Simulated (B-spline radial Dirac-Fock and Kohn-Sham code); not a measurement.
# S³⁺: photoemission with 6470 eV photons

System: S³⁺, 1s2 2s2 2p6 3s2 3p1.

Method: the independent-particle Dirac-Slater model, thresholds from Dirac-Fock. Computed with a radial finite-basis atomic code. The asymmetry parameter β is from the dipole term alone. Kinetic energies are from the vacuum level. Open shells are spread statistically over j, without multiplet splitting.

The last column is dσ/dΩ = σ/(4π) · [1 + β P₂(cos θ)] at θ = 0° from the polarisation vector of linearly polarised light.

```
subshell  electrons  binding (eV)  kinetic (eV)    σ (kb)     β  dσ/dΩ (kb/sr)
      1s          2        2528.3        3941.7      8.45  2.00           2.02
      2s          2         283.3        6186.7     0.547  2.00          0.131
   2p1/2          2         218.4        6251.6    0.0533  0.50        0.00637
   2p3/2          4         217.2        6252.8     0.102  0.49         0.0121
      3s          2         57.28        6412.7    0.0676  2.00         0.0161
   3p1/2       0.33         46.55        6423.5  0.000979  0.48       0.000116
   3p3/2       0.67         46.42        6423.6   0.00188  0.47       0.000220
```

Branching ratios of the spin-orbit partners (statistical value in brackets): 2p 1.92 (2.00), 3p 1.93 (2.00).

Run: 1.7 s of CPU time on 1 thread of Intel(R) Xeon(R) 6975P-C (shared host), peak memory 0.31 GiB.
